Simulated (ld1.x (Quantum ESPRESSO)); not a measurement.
# thallium (Tl): variants of one PAW potential

Base potential:

| Item | Value |
| --- | --- |
| Element | thallium (Tl) |
| Generator | ld1.x (Quantum ESPRESSO) 7.5 |
| Type | PAW |
| Functional | PBE |
| Relativity | scalar-relativistic |
| Frozen core | [Kr] 4d10 4f14 |
| Valence charge | 21 |
| Reference configuration | 5s2 5p6 5d10 6s2 6p1 |
| Partial waves | 5s (bound): rcut 1.20, rcutus 1.55 bohr; 6s (bound): rcut 1.20, rcutus 1.55 bohr; 5p (bound): rcut 1.55, rcutus 1.95 bohr; 6p (bound): rcut 1.55, rcutus 1.95 bohr; 5d (bound): rcut 1.10, rcutus 1.20 bohr; 5d channel at -0.85 Ry: rcut 1.10, rcutus 1.20 bohr |
| Local potential | all-electron potential smoothed inside 1.70 bohr (lloc = -2) |
| Core correction | a·sin(br)/r model core, default radius (ld1.x builds one for every PAW set, though the input has nlcc=.false.) |
| Augmentation charge | PSQ, inside the norm-conserving radii |

All-electron outer shells of the reference configuration (PBE, scalar-relativistic, ld1.x):

```json
{"shell": "4d", "level (eV)": "-375.02", "outermost node (bohr)": "0.19", "outermost maximum (bohr)": "0.39"}
{"shell": "5s", "level (eV)": "-131.00", "outermost node (bohr)": "0.46", "outermost maximum (bohr)": "0.80"}
{"shell": "4f", "level (eV)": "-114.03", "outermost node (bohr)": "–", "outermost maximum (bohr)": "0.36"}
{"shell": "5p", "level (eV)": "-76.10", "outermost node (bohr)": "0.50", "outermost maximum (bohr)": "0.91"}
{"shell": "5d", "level (eV)": "-15.49", "outermost node (bohr)": "0.53", "outermost maximum (bohr)": "1.11"}
{"shell": "6s", "level (eV)": "-9.55", "outermost node (bohr)": "1.04", "outermost maximum (bohr)": "2.08"}
{"shell": "6p", "level (eV)": "-2.37", "outermost node (bohr)": "1.23", "outermost maximum (bohr)": "2.91"}
```

Cutoffs, loose and tight: the cutoffs (Ry, on a coarse ladder) from which the occupation-weighted sum of valence levels, in a spherical-Bessel basis at the reference potential, stays within 10 and 1 mRy of its value at 400 Ry. They do not see the model core or the augmentation charge, which bear on the density cutoff. Test errors are all-electron minus pseudo excitation energies from the reference, over the configurations 5s2 5p6 5d10 6s2 6p0; 5s2 5p6 5d10 6s1 6p0; 5s2 5p6 5d10 6s0 6p0; 5s2 5p6 5d9 6s0 6p0; 5s2 5p6 5d10 6s1 6p1; 5s2 5p6 5d10 6s2 6p1.3; 5s2 5p6 5d10 6s2 6p0.5. A dash means not determined; rows that change the core or the reference have their own tests.

Cutoffs are not given where the Bessel-basis levels miss the radial ones by over 6 mRy, ghosts where they miss by over 20 mRy; a channel whose overlap is not positive is not tested.

A file whose overlap is not positive is unfit for use, and its test errors describe a broken file.

```csv
change,outcome,"cutoff, loose","cutoff, tight",bound ghosts,largest test error (meV)
base,generated,80 Ry,140 Ry,none,-40
"all radii but the core radius scaled by about 0.74 (s 1.14, p 1.44, d 0.88 bohr, rcut 0.88/1.14/0.82); local potential all-electron potential smoothed inside 1.26 bohr (lloc = -2)","generated, overlap not positive",–,–,not determined (overlap not positive),-28
"all radii but the core radius scaled by about 0.83 (s 1.30, p 1.62, d 1.00 bohr, rcut 1.00/1.30/0.92); local potential all-electron potential smoothed inside 1.42 bohr (lloc = -2)",failed: new_paw_hamiltonian: negative rho,–,–,–,–
"all radii but the core radius scaled by about 0.88 (s 1.36, p 1.72, d 1.06 bohr, rcut 1.06/1.36/0.96); local potential all-electron potential smoothed inside 1.50 bohr (lloc = -2)",generated,90 Ry,180 Ry,none,-38
"all radii but the core radius scaled by about 1.11 (s 1.72, p 2.16, d 1.32 bohr, rcut 1.32/1.72/1.22); local potential all-electron potential smoothed inside 1.88 bohr (lloc = -2)",failed: new_paw_hamiltonian: negative rho,–,–,–,–
"all radii but the core radius scaled by about 1.19 (s 1.84, p 2.32, d 1.42 bohr, rcut 1.42/1.84/1.30); local potential all-electron potential smoothed inside 2.02 bohr (lloc = -2)",failed: run_pseudo: Errors in PS-KS equation,–,–,–,–
"all radii but the core radius scaled by about 1.22 (s 1.90, p 2.38, d 1.46 bohr, rcut 1.46/1.90/1.34); local potential all-electron potential smoothed inside 2.08 bohr (lloc = -2)",failed: run_pseudo: Errors in PS-KS equation,–,–,–,–
"all radii but the core radius scaled by about 1.30 (s 2.02, p 2.54, d 1.56 bohr, rcut 1.56/2.02/1.44); local potential all-electron potential smoothed inside 2.22 bohr (lloc = -2)",failed: new_paw_hamiltonian: negative rho,–,–,–,–
"all radii but the core radius scaled by about 1.40 (s 2.16, p 2.72, d 1.68 bohr, rcut 1.68/2.16/1.54); local potential all-electron potential smoothed inside 2.38 bohr (lloc = -2)",failed: new_paw_hamiltonian: negative rho,–,–,–,–
```

**Question.** What comes out with this change to the base: all radii but the core radius scaled by about 1.06 (s 1.64, p 2.06, d 1.26 bohr, rcut 1.26/1.64/1.16); local potential all-electron potential smoothed inside 1.78 bohr (lloc = -2)?

**Answer.** outcome: generated; cutoff, loose: 70 Ry; cutoff, tight: 120 Ry; bound ghosts: none; largest test error (meV): -40.

**Question.** What comes out with this change to the base: all radii but the core radius scaled by about 0.95 (s 1.48, p 1.86, d 1.14 bohr, rcut 1.14/1.48/1.04); local potential all-electron potential smoothed inside 1.62 bohr (lloc = -2)?

**Answer.** outcome: generated; cutoff, loose: 80 Ry; cutoff, tight: 160 Ry; bound ghosts: none; largest test error (meV): -39.

Reading the sweep of the scale of all radii but the core radius (base = 1) (base included, trends over the rows without a ghost): The loose cutoff falls from 90 Ry at 0.88 to 70 Ry at 1.06. A larger radius leaves more room for a smooth pseudo-wave, so fewer plane waves are needed; a smaller one forces it to follow the all-electron wave where it bends sharply. The median size of the test errors (rows with all tests solved) rises from 3.5 meV at 0.88 to 4.8 meV at 1.06. More of the atom is replaced by a form fitted at one configuration, so other configurations suffer as the radius grows. The generation fails at 0.83, 1.11, 1.19, 1.22, 1.3, 1.4.

Cost: 11 timed runs behind this (6 unconverged or failed) lasted 0.16 to 2.1 s of wall time each (median 0.66 s), on one thread (processor not recorded).
